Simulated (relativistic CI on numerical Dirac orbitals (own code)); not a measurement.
Inner-shell lines of Cn⁹²⁺

Method of calculation: Dirac-Coulomb-Breit CI, KLI orbitals optimised for each configuration, QED by a radiative potential, unscaled Slater integrals (own radial code, finite nucleus).

CI space (outside the closed core 1s2 2s2 3s2 3p6): 2p6 3d2, 2p5 3d3, 2p5 3d2 4s, 2p5 3d2 4d. Levels of other configurations are missing.

The table holds the strongest lines. The upper levels have an inner-shell vacancy. Auger decay, open to those above the ionisation limit, is not computed, and radiative decays to configurations outside the model are missing too. Absolute energies can be off by a few tenths of a per cent, so close lines can change order. LS names give the leading component, which can be well under half, for lower levels too. Brackets number the levels in order of energy.

| λ (Å) | Upper | Lower | A (s⁻¹) | gA (s⁻¹) |
| --- | --- | --- | --- | --- |
| 0.56785 | 2p5 3d3 1H°_5 [58] | 2p6 3d2 1G_4 [5] | 5.14e+15 | 5.65e+16 |
| 0.567733 | 2p5 3d3 3D°_1 [30] | 2p6 3d2 3F_2 [1] | 1.32e+16 | 3.97e+16 |
| 0.567627 | 2p5 3d3 3F°_2 [31] | 2p6 3d2 3F_2 [1] | 1.23e+16 | 6.15e+16 |
| 0.567595 | 2p5 3d3 3G°_3 [32] | 2p6 3d2 3F_2 [1] | 1.25e+16 | 8.74e+16 |
| 0.567529 | 2p5 3d3 1P°_1 [35] | 2p6 3d2 3P_0 [2] | 1.32e+16 | 3.96e+16 |
| 0.567302 | 2p5 3d3 3D°_2 [57] | 2p6 3d2 3F_3 [3] | 8.38e+15 | 4.19e+16 |
| 0.567301 | 2p5 3d3 1G°_4 [62] | 2p6 3d2 1G_4 [5] | 1.47e+16 | 1.33e+17 |
| 0.567255 | 2p5 3d3 3F°_4 [76] | 2p6 3d2 3F_4 [7] | 1.29e+16 | 1.16e+17 |
| 0.567107 | 2p5 3d3 1F°_3 [66] | 2p6 3d2 1G_4 [5] | 1.35e+16 | 9.47e+16 |
| 0.567064 | 2p5 3d3 3D°_2 [65] | 2p6 3d2 3P_2 [4] | 8.06e+15 | 4.03e+16 |
| 0.567014 | 2p5 3d3 3F°_3 [60] | 2p6 3d2 3F_3 [3] | 8.69e+15 | 6.08e+16 |
| 0.566717 | 2p5 3d3 3D°_3 [79] | 2p6 3d2 3F_4 [7] | 1.41e+16 | 9.90e+16 |
| 0.386006 | 2p5 3d3 1G°_4 [401] | 2p6 3d2 1G_4 [5] | 1.15e+16 | 1.04e+17 |
| 0.385952 | 2p5 3d3 3F°_3 [402] | 2p6 3d2 3P_2 [4] | 7.48e+15 | 5.24e+16 |
| 0.385929 | 2p5 3d3 3H°_4 [411] | 2p6 3d2 3F_4 [7] | 5.91e+15 | 5.32e+16 |
| 0.385842 | 2p5 3d3 3D°_2 [400] | 2p6 3d2 3F_3 [3] | 1.08e+16 | 5.42e+16 |
| 0.385712 | 2p5 3d3 3G°_5 [415] | 2p6 3d2 3F_4 [7] | 9.68e+15 | 1.07e+17 |
| 0.385676 | 2p5 3d3 3F°_2 [420] | 2p6 3d2 1D_2 [8] | 7.70e+15 | 3.85e+16 |
| 0.385665 | 2p5 3d3 3D°_3 [421] | 2p6 3d2 1D_2 [8] | 7.48e+15 | 5.24e+16 |
| 0.385576 | 2p5 3d3 3F°_3 [404] | 2p6 3d2 1G_4 [5] | 7.14e+15 | 5.00e+16 |

The calculation behind this needed 2 s on one thread (processor not recorded).
